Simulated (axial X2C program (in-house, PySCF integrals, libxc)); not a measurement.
# AsAt: from the spin-free to the two-component result

Computed with an in-house all-electron X2C program for linear molecules (integrals from PySCF). Spin-free means the one-electron spin-free X2C Hamiltonian; two-component (2c) means X2C with spin–orbit coupling and atomic mean-field two-electron Coulomb and Gaunt terms, so the difference of the two also holds small scalar two-electron terms. Basis: At dyall-cv3z [12s14p10d5f1g], As dyall-cv3z [9s9p6d4f1g] (cores contracted in-house); Gaussian nuclei, density fitting, unrestricted open shells. Masses: At 209.987 u, As 74.922 u.

Spin-free state: M_S = 1, Λ = 0 (beyond evenly filled blocks: π+α, π-α); fragments At + As.

| level | Re (Å) | ωe (cm⁻¹) | De (eV) | μ (D) |
| --- | --- | --- | --- | --- |
| PBE0 | 2.575 | 230.8 | 2.230 | 0.25 |
| BLYP | 2.631 | 211.8 | 2.343 | 0.08 |

Dipoles are positive if As is the positive end.

Two-component determinant lowest at the distance of the search:

Ω = 1 (⟨Sz⟩ = 1.00, ⟨Lz⟩ = 0.00 at PBE0); fragments At + As.

| level | Re (Å) | ωe (cm⁻¹) | De (eV) | μ (D) |
| --- | --- | --- | --- | --- |
| PBE0 | 2.612 | 212.6 | 1.593 | -0.16 |
| BLYP | 2.677 | 191.8 | 1.710 | -0.34 |

(1) From the two tables, how do the constants change at the PBE0 level (2c against spin-free)?

One determinant describes the state; a PBE0 search over occupations chose it and may have missed a lower one. De is counted from the lowest determinant-based energies of the atoms at the same level, without counterpoise correction. Density functionals use the spin component along the axis (collinear). Other states lie close and PBE0, whose exact exchange favours high spin, may order them wrongly; the determinant shown need not be the ground state. The nearest other spin-free determinant of the search, M_S = 0, Λ = 2, lies 0.85 eV up at the distance of the search. The functionals have no current-density term, which raises determinants with orbital currents, atoms included. With several unpaired electrons one determinant need not be a pure state. Open-shell Ω = 0 determinants with evenly filled partner blocks cannot be reached by this program, so the Ω shown need not be the lowest component. This is the Ω = 1 component of a π² triplet; the 0⁺ component is not one determinant and can lie lowest.

Results:

(1) At the PBE0 level Re increases by 0.037 Å and ωe goes down by 18.2 cm⁻¹; De changes by -0.637 eV.

Run times: 4 timed runs behind this (inputs of 2 atoms) took 5.6 to 22 s of wall time each, on one thread of Arm Neoverse V2. The hosts were shared, so the times are rough.
